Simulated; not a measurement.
One group Y is varied and pulled off as a radical: adamantane-like cage (HSi)3(YSi)O6. Gas-phase values, no solvent. Each species was relaxed from one start; no search for lower structures was made at this level. Strings in code marks are SMILES.

A: Y = allyl (adamantane-like cage (HSi)3(allylSi)O6)
B: Y = n-butyl (adamantane-like cage (HSi)3(n-butylSi)O6)
C: Y = cyclopentyl (adamantane-like cage (HSi)3(cyclopentylSi)O6)
D: Y = trifluoromethyl (adamantane-like cage (HSi)3(trifluoromethylSi)O6)
E: Y = vinyl
F: Y = benzyl

Order them by HOMO–LUMO gap (lowest first) at the level CAM-B3LYP-D3(BJ)/def2-SVP // B3LYP-D3(BJ)/def2-SVP.

F (9.04 eV), A (10.08 eV), E (10.22 eV), C (12.34 eV), B (12.43 eV), D (12.71 eV)
